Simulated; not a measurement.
An input meant for Mg4O4 (charge 0, triplet; with a point charge).

```yaml
crystal:
  periodic: [false, false, false]
  atoms:
    - {symbol: Mg, position_ang: [-0.576472, 0.726787, -1.916839]}
    - {symbol: Mg, position_ang: [1.894149, 0.287629, -0.547883]}
    - {symbol: Mg, position_ang: [-2.214754, -0.103590, 0.793196]}
    - {symbol: Mg, position_ang: [0.447572, -0.592757, 1.962171]}
    - {symbol: O, position_ang: [1.344453, 0.620394, -2.060482]}
    - {symbol: O, position_ang: [2.062438, -0.444417, 1.110191]}
    - {symbol: O, position_ang: [-1.302554, -0.706960, 2.216316]}
    - {symbol: O, position_ang: [-2.290324, 0.402902, -1.100238]}
basis:
  gaussian: {orbitals: cc-pVTZ-DK, point_charges: [{charge: -1.00, position_ang: [5.760, -0.150, -0.147]}]}
magnetization: {spin_polarized: true, initial_magnetization: 2}
hamiltonian: {xc: {name: PBE0}, dispersion: d3bj}
scf: {omitted_lower_state_checks: [starts]}
relax: {f_tol: 0.0001, max_steps: 1}
output: {forces: true}
```

```sh
$ dft run in.yaml --threads 4 --pin off --events-out ev --progress --plain --max-ram 4787MiB
```

(1) Predict how the program answers.

Results:

(1) The SCF steps converged, but the relaxation ran out of steps. The relaxation is allowed too few steps for its threshold.
```
Functional definition: PBE0
1824 factors; their error is unknown
mean field evaluation 1: about -29961.6230 eV, gradient 9.1e1 eV
mean field evaluation 2: about -29560.6908 eV, gradient 2.2e2 eV
mean field evaluation 4: about -29976.4545 eV, gradient 6.1e1 eV
mean field evaluation 8: about -29991.9627 eV, gradient 5.8e0 eV
mean field evaluation 16: about -29992.1900 eV, gradient 1.6e0 eV
mean field -29992.52019320 eV, -1102.2047874398 hartree, gradient 9.1e-6 eV, S^2 2.008280; 0 other end points of the search recorded, 0 dependent functions left out
reference -29992.52023749 eV, -1102.2047890675 hartree; 41, 39 occupied and 215, 217 virtual orbitals, 1824 factors
relax step   1: F+E_penalty+E_count = -29992.76715288 eV  Δ(F+E_penalty+E_count) = +0.000e0 eV  max|allowed force component| = 4.380e0 eV/Å  Δτ_max = 0.0000 Å  (115 SCF iters, accepted)
Error: geometry relaxation did not converge after 1 steps: max|allowed force component| = 4.38e0 eV/Å (threshold 1.0e-4). Raise `relax.max_steps` over both its present limit and 1, loosen `relax.f_tol`, or start from a geometry closer to equilibrium. Where this run's directory can be resumed (`checkpoint.write`), a resume goes on for up to `relax.max_steps` more
```

The run behind this (8 atoms in its input) lasted 38 s of wall time on 4 threads of Arm Neoverse V2. The host was shared, so the time is rough. The program was a development build.
